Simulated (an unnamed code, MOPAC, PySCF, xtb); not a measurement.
Noncovalent pair: NH3 (SMILES N) (first 4 atoms) with CHF3 (SMILES FC(F)F); geometry from B3LYP-D3(BJ)/def2-TZVP, rigid monomers moved along the line of their centres of mass till N1···H9 is 4.07 Å.
(charge 0, multiplicity 1):
```json
[
 {"atom": "N", "x (Å)": "-0.0733", "y (Å)": "-0.1000", "z (Å)": "0.0294"},
 {"atom": "H", "x (Å)": "0.7195", "y (Å)": "-0.6063", "z (Å)": "-0.3493"},
 {"atom": "H", "x (Å)": "-0.9114", "y (Å)": "-0.5810", "z (Å)": "-0.2784"},
 {"atom": "H", "x (Å)": "-0.0779", "y (Å)": "0.8174", "z (Å)": "-0.4029"},
 {"atom": "F", "x (Å)": "1.3581", "y (Å)": "0.5879", "z (Å)": "5.5958"},
 {"atom": "C", "x (Å)": "0.1350", "y (Å)": "0.2106", "z (Å)": "5.1799"},
 {"atom": "F", "x (Å)": "-0.7547", "y (Å)": "1.1074", "z (Å)": "5.6441"},
 {"atom": "F", "x (Å)": "-0.1447", "y (Å)": "-0.9793", "z (Å)": "5.7432"},
 {"atom": "H", "x (Å)": "0.0942", "y (Å)": "0.1468", "z (Å)": "4.0904"}
]
```

```tsv
level	interaction energy (meV)	minus MP2/CBS(aug-cc-pVDZ, aug-cc-pVTZ) + ΔCCSD(T)/aug-cc-pVDZ	cost
PM3	-30.7	24.2	-
PM7	-69.5	-14.6	-
GFN1-xTB	-28.5	26.4	-
HF/STO-3G (no counterpoise)	-30.8	24.1	-
HF/6-31G* (no counterpoise)	-66.1	-11.1	-
PBE/def2-TZVPPD	-50.3	4.6	×1
r2SCAN/def2-TZVPPD	-47.8	7.1	×2
r2SCAN-D3(BJ)/def2-TZVPPD	-50.6	4.3	×2
B3LYP/6-31G*	-48.3	6.6	-
B3LYP/6-31G* (no counterpoise)	-54.3	0.6	-
B3LYP/def2-TZVPPD	-48.7	6.2	×1
B3LYP-D3(BJ)/def2-TZVPPD	-53.1	1.9	×1
PBE0-D4/def2-TZVPPD	-56.6	-1.7	×1
MP2/6-31G*	-55.6	-0.7	-
MP2/aug-cc-pVDZ	-54.7	0.2	-
SCS-MP2/aug-cc-pVDZ	-53.8	1.1	-
SCS-MP2/aug-cc-pVTZ	-54.2	0.7	-
CCSD/aug-cc-pVDZ	-54.7	0.2	-
CCSD(T)/aug-cc-pVDZ	-54.2	0.7	×20
MP2/CBS(aug-cc-pVDZ, aug-cc-pVTZ) + ΔCCSD(T)/aug-cc-pVDZ	-54.9	0.0	×20
```

 The comparison column counts from a level with limits of its own.

The rows run from -69.5 (PM7) to -28.5 meV (GFN1-xTB). In aug-cc-pVDZ the value moves MP2 -54.7, CCSD -54.7, CCSD(T) -54.2, a shift of 0.5 from MP2 to CCSD(T). The dispersion term adds -2.8 in r2SCAN-D3(BJ), -4.4 in B3LYP-D3(BJ). The 3 functionals in def2-TZVPPD without D3 or D4 span 2.5, from PBE to r2SCAN.

Monomers are frozen at their geometry in the pair; levels with a basis set take the counterpoise correction. Rows marked so take none.

Cores are frozen in the correlated methods. CBS: X⁻³ extrapolation of the correlation energy, Hartree–Fock from the larger set. Rows in 6-31G*, STO-3G carry no dispersion term and start afresh at each structure (6-31G* with six Cartesian d functions). MP2/6-31G* freezes PySCF's default core. The state that PM3, PM7 reach isn't checked; PM7 holds dispersion and hydrogen-bond terms.

Codes used: the unnamed code with Gaussian orbitals; MOPAC for PM3, PM7 (differences of heats of formation); PySCF for 6-31G* rows, STO-3G rows, the dispersion terms; xtb for the GFN methods.

Costs are rough ratios of core time to PBE/def2-TZVPPD (about 8 s over the structures, on one shared machine); a dash marks a level with no comparable run of its own.
